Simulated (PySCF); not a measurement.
## Rf(67+): ionisation energy

Rf(67+) [Kr] 4d1 [4d3/2^1, M_J = 3/2] → Rf(68+) [Kr], as a difference of total energies. All numbers are calculated (PySCF 2.14, the two-component X2C-1e Hamiltonian, in an even-tempered Gaussian basis (15 s from 13 bohr⁻², ratio 2.8; 14 p from 17 bohr⁻², ratio 2.8; 9 d from 17 bohr⁻², ratio 2.8; 3 f from 61 bohr⁻², ratio 3)). Correlated levels: [Ar] 3d10 frozen; the 88 highest virtual spinors dropped. "Screened" scales the spin-orbit matrix elements by Boettger's factors to mimic the two-electron term; Breit and QED terms are absent.

| method | ionisation energy (eV) |
| --- | --- |
| GHF (spin-free) | 4692.8 |
| GMP2 (spin-free) | 4692.5 |
| GHF (screened spin-orbit) | 4759.6 |
| GMP2 (screened spin-orbit) | 4759.5 |

Breit and QED terms and the two-electron picture change are absent.

The spin-free rows lack the spin-orbit shift.

For comparison: 4760 ± 40 eV (theoretical estimate listed by NIST; NIST Atomic Spectra Database, ionization energies).
